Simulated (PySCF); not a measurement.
## How methods differ on the ionisation energy of Cm⁵⁹⁺

Cm⁵⁹⁺ [Kr] 4d1 [4d3/2^1, M_J = 3/2] → Cm⁶⁰⁺ [Kr], as a difference of total energies. Calculation: PySCF 2.14, in an uncontracted even-tempered set (16 s from 10 bohr⁻², ratio 2.8; 14 p from 13 bohr⁻², ratio 2.8; 9 d from 13 bohr⁻², ratio 2.8; 3 f from 47 bohr⁻², ratio 3); the two-component X2C-1e Hamiltonian. Correlated levels: [Ar] 3d10 frozen; the 90 highest virtual spinors dropped. "Screened" scales the spin-orbit matrix elements by Boettger's factors to mimic the two-electron term; Breit and QED terms are absent.

```tsv
method	ionisation energy (eV)
GHF (spin-free)	3712.6
GMP2 (spin-free)	3712.4
GHF (screened spin-orbit)	3757.7
GMP2 (screened spin-orbit)	3757.6
```

Breit and QED terms and the two-electron picture change are absent.

The spin-free rows lack the spin-orbit shift.

For comparison: 3758 ± 7 eV (theoretical estimate listed by NIST; NIST Atomic Spectra Database, ionization energies).
